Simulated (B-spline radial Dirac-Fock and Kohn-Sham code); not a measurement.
Magnetic form factor of the 4f shell of Bk⁵⁰⁺

System: berkelium as Bk⁵⁰⁺, configuration 1s2 2s2 2p6 3s2 3p6 3d10 4s2 4p6 4d10 4f1.

Input file task.json (cfg lists n, l and occupation; rrms is the nuclear radius in fm):

```json
{"items": [{
  "Z": 97,
  "q": 50,
  "cfg": [[1, 0, 2], [2, 0, 2], [2, 1, 6], [3, 0, 2], [3, 1, 6], [3, 2, 10], [4, 0, 2], [4, 1, 6], [4, 2, 10], [4, 3, 1]],
  "A": 247,
  "rrms": 5.8153,
  "do": ["scatter"],
  "s": [0.0, 0.06, 0.07, 0.09, 0.12, 0.15, 0.19, 0.23, 0.29, 0.37, 0.47, 0.59, 0.74, 0.93, 1.17, 1.47, 1.86, 2.34, 2.94, 3.7, 4.66, 5.87, 7.39],
  "pz": [0, 0.1, 0.14, 0.2, 0.28, 0.4, 0.56, 0.79, 1.1, 1.6, 2.2, 3.1, 4.4, 6.2, 8.7, 12.0, 17.0, 24.0, 35.0, 49.0, 69.0],
  "hv_scatter": [1000, 2000, 8047.8, 10000, 17479.3, 20000, 50000, 200000]
}]}
```

Command: `python xray_run.py task.json out`

Calculated with a radial B-spline solver, using relativistic Hartree-Fock (Dirac-Fock) wave functions, averaged over the configuration. ⟨j_K⟩ is the integral of the 4f radial density with the spherical Bessel function j_K(4πsr), s = sin θ/λ.

Hund's rules give S = 1/2, L = 3, J = 5/2 for 4f1, so g = 0.857, and the dipole approximation is F = ⟨j0⟩ + C₂⟨j2⟩ with C₂ = (2 − g)/g = 1.333.

| s (Å⁻¹) | ⟨j0⟩ | ⟨j2⟩ | ⟨j4⟩ | ⟨j6⟩ | F (dipole) |
| --- | --- | --- | --- | --- | --- |
| 0 | 1.0000 | 0.0000 | 0.0000 | 0.0000 | 1.0000 |
| 0.06 | 0.9978 | 0.0009 | 0.0000 | 0.0000 | 0.9990 |
| 0.07 | 0.9969 | 0.0012 | 0.0000 | 0.0000 | 0.9986 |
| 0.09 | 0.9949 | 0.0020 | 0.0000 | 0.0000 | 0.9976 |
| 0.12 | 0.9910 | 0.0036 | 0.0000 | 0.0000 | 0.9958 |
| 0.15 | 0.9860 | 0.0056 | 0.0000 | 0.0000 | 0.9935 |
| 0.19 | 0.9777 | 0.0089 | 0.0000 | 0.0000 | 0.9895 |
| 0.23 | 0.9674 | 0.0129 | 0.0001 | 0.0000 | 0.9847 |
| 0.29 | 0.9487 | 0.0203 | 0.0002 | 0.0000 | 0.9758 |
| 0.37 | 0.9178 | 0.0323 | 0.0004 | 0.0000 | 0.9609 |
| 0.47 | 0.8705 | 0.0504 | 0.0010 | 0.0000 | 0.9376 |
| 0.59 | 0.8031 | 0.0753 | 0.0025 | 0.0001 | 0.9036 |
| 0.74 | 0.7071 | 0.1092 | 0.0057 | 0.0002 | 0.8527 |
| 0.93 | 0.5755 | 0.1517 | 0.0126 | 0.0006 | 0.7778 |
| 1.17 | 0.4105 | 0.1966 | 0.0263 | 0.0021 | 0.6726 |
| 1.47 | 0.2313 | 0.2288 | 0.0497 | 0.0064 | 0.5364 |

Radial moments of the shell: ⟨r²⟩ = 0.08483, ⟨r⁴⟩ = 0.01126, ⟨r⁶⟩ = 0.002158 in powers of bohr.
